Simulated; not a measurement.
Two isomers of C3H10Si2: A = `C[SiH]1C[SiH2]C1`, B = `C=C([SiH3])[SiH2]C`.

Gas-phase electronic energies from the program, PBE0-D4/def2-TZVP geometries. CBS: MP2 limit from def2 TZ/QZ plus the TZ coupled-cluster correction, frozen cores. DFT in def2-TZVPP. B3LYP here is the variant with VWN-RPA as its local correlation; programs differ in this. One conformer a species, not always the lowest.

Question: Which is lower in electronic energy at CCSD(T)/CBS, and by how much? (Estimate.)

Answer: the program gave: A, by 24.8 kcal/mol.

Question: Give E(B) − E(A) in kcal/mol with MP2/def2-TZVPP, r2SCAN-D4, B3LYP, B2PLYP, PBE-D4, CCSD(T)/def2-TZVPP, PBE0-D4. (Best estimate.)

Answer: Computed: MP2/def2-TZVPP 26.9, r2SCAN-D4 27.8, B3LYP 21.5, B2PLYP 23.1, PBE-D4 27.2, CCSD(T)/def2-TZVPP 23.8, PBE0-D4 29.3. None reverses the order clearly.

Largest T1 diagnostic: 0.011.

From PBE to PBE0 (25 % exact exchange), in def2-TZVPP and without D4, E(B) − E(A) moves by +2.2 kcal/mol. In def2-TZVPP, CCSD(T) changes the Hartree–Fock value by +6.2 kcal/mol (the triples alone add +0.0 kcal/mol) and MP2 changes it by +9.3 kcal/mol.

Wall-clock times of runs on species here (15 atoms): PBE-D4/def2-TZVPP single point (2 runs), 3 to 3.4 s each; CCSD(T)/def2-TZVPP single point (2 runs), 9.5 to 17 min each. They ran on 4 threads of AMD EPYC 7B13 or Arm Neoverse V2. The hosts were shared, so the times are rough. The program was a development build.
